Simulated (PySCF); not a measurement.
A PySCF script (with the pyscf-properties extension) for the NMR shieldings of SMILES C#CB(Cl)[C@H]([GeH3])[CH2][GeH3], C4H10BClGe2, on a GFN2-xTB geometry:

```python
import basis_set_exchange as bse
import numpy as np
from pyscf import gto, dft
from pyscf.prop import nmr

atoms = """
C     1.913124   -2.851629    1.314213
C     1.507853   -1.898327    0.698587
B     0.991063   -0.699346   -0.055803
Cl    1.916994   -0.011401   -1.315943
C    -0.390663   -0.052045    0.292307
Ge   -1.840237   -1.375123   -0.090422
C    -0.709742    1.234593   -0.466161
Ge    0.737480    2.593279   -0.392587
H     2.272822   -3.683990    1.847636
H    -0.449377    0.122861    1.373020
H    -1.710310   -2.649408    0.685502
H    -1.882427   -1.713940   -1.548791
H    -3.166413   -0.752969    0.242003
H    -1.629441    1.679033   -0.075614
H    -0.898590    1.001574   -1.517959
H     1.765759    2.269350    0.649116
H     1.420680    2.883338   -1.689486
H     0.142666    3.910467    0.038726
"""
names = dict.fromkeys(["C", "B", "Cl", "Ge", "H"], "pcSseg-1")
basis = {el: gto.basis.parse(bse.get_basis(n, elements=[el], fmt="nwchem")) for el, n in names.items()}
mol = gto.M(atom=atoms, basis=basis, charge=0, verbose=0)
mf = dft.RKS(mol, xc="PBE0")
mf.grids.level = 2
mf.grids.alignment = dft.numint.BLKSIZE   # the property module wants whole blocks of grid points
mf.conv_tol = 1e-9
mf.kernel()

calc = nmr.RKS(mf)   # GIAO
C = mf.mo_coeff
Co = C[:, mf.mo_occ > 0]
resp = mf.gen_response(singlet=True, hermi=2)
def vind(x):   # induced exchange potential for any number of trial vectors
    d = np.einsum("pi,xij,qj->xpq", C, 2 * x.reshape(-1, C.shape[1], Co.shape[1]), Co, optimize=True)
    return np.einsum("xpq,pi,qj->xij", resp(d - d.transpose(0, 2, 1)), C, Co, optimize=True).ravel()
mo1, _ = nmr.rhf.solve_mo1(calc, with_cphf=vind)
sigma = calc.kernel(mo1)
for i, s in enumerate(sigma):   # ppm
    w = np.linalg.eigvalsh((s + s.T) / 2)
    print("%2d %-2s iso %8.1f  s11 %8.1f  s22 %8.1f  s33 %8.1f" % (i, mol.atom_pure_symbol(i), w.mean(), *w))
```

Question: Give the expected output.

Answer: 
```
 0 C  iso     68.8  s11      9.0  s22     20.0  s33    177.5
 1 C  iso     92.9  s11    -12.9  s22     -5.1  s33    296.7
 2 B  iso     43.5  s11    -18.4  s22     44.8  s33    104.1
 3 Cl iso    642.7  s11    345.5  s22    570.8  s33   1011.9
 4 C  iso    152.3  s11    118.9  s22    165.9  s33    172.1
 5 Ge iso   1533.7  s11   1425.3  s22   1481.3  s33   1694.6
 6 C  iso    173.0  s11    159.1  s22    173.0  s33    186.7
 7 Ge iso   1541.2  s11   1425.3  s22   1520.6  s33   1677.8
 8 H  iso     28.2  s11     24.4  s22     25.0  s33     35.2
 9 H  iso     29.7  s11     25.2  s22     29.7  s33     34.1
10 H  iso     27.6  s11     20.1  s22     23.2  s33     39.4
11 H  iso     28.3  s11     21.6  s22     24.3  s33     39.1
12 H  iso     28.0  s11     21.1  s22     23.3  s33     39.5
13 H  iso     30.3  s11     22.8  s22     30.9  s33     37.1
14 H  iso     30.5  s11     25.3  s22     31.0  s33     35.3
15 H  iso     28.4  s11     21.4  s22     25.8  s33     38.1
16 H  iso     27.4  s11     19.9  s22     23.9  s33     38.5
17 H  iso     28.0  s11     20.7  s22     22.5  s33     40.8
```

These numbers come from an equivalent density-fitted implementation of the same equations, which agrees with the script to about 0.01 ppm for H and up to a few tenths of a ppm for heavy atoms, so last digits may differ.

Relativistic effects, spin–orbit coupling among them, are left out; they matter for Ge and for the light atoms bonded to it.

Size and cost of the density-fitted run: 241 basis functions, 90 s wall time on 1 thread of an Arm Neoverse V1, shared host; peak memory 1.2 GiB.
